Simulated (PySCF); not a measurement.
# SiGeH7N2OF

SiGeH7N2OF is a small molecule, neutral, singlet. The structure, one conformer, was relaxed in the gas phase by PBE0-D3(BJ)/def2-SVP. No frequency run checks that it is a minimum.

SMILES: [NH2][Ge]([OH])([F])[NH][SiH3]

```xyz
13

Ge   -0.861    0.447   -0.016
N     0.629   -0.335    0.633
Si    2.108   -0.625   -0.249
O    -1.255    2.048    0.592
F    -0.388    0.658   -1.687
N    -2.337   -0.526    0.272
H     0.564   -0.696    1.579
H     3.077   -1.200    0.734
H     1.940   -1.595   -1.373
H     2.671    0.638   -0.811
H    -0.586    2.702    0.362
H    -2.331   -1.469   -0.104
H    -3.221   -0.065    0.076
```
(Å; atoms numbered from 1)

Shieldings: GIAO PBE0/pcSseg-1. Shifts are against computed references at the same level: H TMS (σ 31.27 ppm), Si TMS (σ 352.0 ppm). Core levels by delta-SCF with SCAN, pcX-2 on the ionised atom and pcseg-1 elsewhere, spin-free X2C (2p3/2 is the spin-free 2p value less a third of a first-order spin-orbit splitting); from the vacuum level, for chosen atoms.

Give the NMR and core-level values of the distinct atoms.


```
    atoms          bonded to  σ (ppm)  δ (ppm)  core level (eV)
      Ge1    1 F + 2 N + 1 O   1303.2        -                -
       N2  1 Ge + 1 Si + 1 H    252.7        -        1s 404.46
      Si3          1 N + 3 H    403.6    -51.7     2p3/2 107.10
       O4         1 Ge + 1 H    284.2        -        1s 538.42
       F5               1 Ge    333.3        -        1s 691.12
       N6         1 Ge + 2 H    244.3        -        1s 405.21
       H7                1 N    31.07     0.20                -
H8 H9 H10               1 Si    26.57     4.70                -
      H11                1 O    29.96     1.31                -
      H12                1 N    30.68     0.59                -
      H13                1 N    30.33     0.94                -
```

Values are those of this one static structure, with the three H of a rotating XH3 group averaged; atoms that internal rotation interchanges would show their mean in an NMR spectrum.

Which of N2, N6 holds its core electrons tightest, and by how much against the loosest?

N6 (bonded to 1 Ge + 2 H), by 0.75 eV over N2 (bonded to 1 Ge + 1 Si + 1 H).

By CAM-B3LYP/def2-SVPD (TDDFT singlets, Tamm-Dancoff triplets, ionisation by delta-SCF), where does absorption start, and what does vertical ionisation take?

The lowest singlet lies at 6.40 eV (f 0.019), the strongest of the first 6 at 6.85 eV (f 0.038), the lowest triplet at 6.02 eV; vertical ionisation takes 9.98 eV.

Shieldings and excitations lack spin-orbit coupling, which matters at and next to atoms heavier than Zn.

Time and hardware: 3 timed runs behind this (inputs of 13 atoms) took 12 to 83 s of wall time each, on one thread of AMD EPYC 9R45. Of these: PBE0/pcSseg-1 NMR shielding, 12 s; TDDFT CAM-B3LYP/def2-SVPD, 83 s. The times give a sense of scale, and aren't a controlled comparison. The hosts were shared with other jobs.
